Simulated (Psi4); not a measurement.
IRb, triplet, at the geometry of the source list (a higher spin typed on purpose: for a closed-shell molecule this is an excited state) (core potentials on I, Rb), with bond 1-2 at 1.8 times its length.

Here is a job for Psi4.
```
memory 2 GB

molecule {
0 3
  Rb   -2.83296000   -2.01240000   -2.41358000
  I     1.08960000    0.77400000    0.92830000
}

set basis def2-svp
set reference uhf
set stability_analysis check
set scf_type pk

energy('scf')
print_variables()
```

Q: What does this run give for the number of basis functions, <S^2>, nuclear repulsion energy, dipole moment, total energy?

A: 
number of basis functions: 50
<S^2>: 2.006
nuclear repulsion energy: 20.3244 Eh
dipole moment: 0.13 D
total energy: -640.902694 Ry

These values belong to the state on which the SCF converged, which isn't shown to be the lowest.
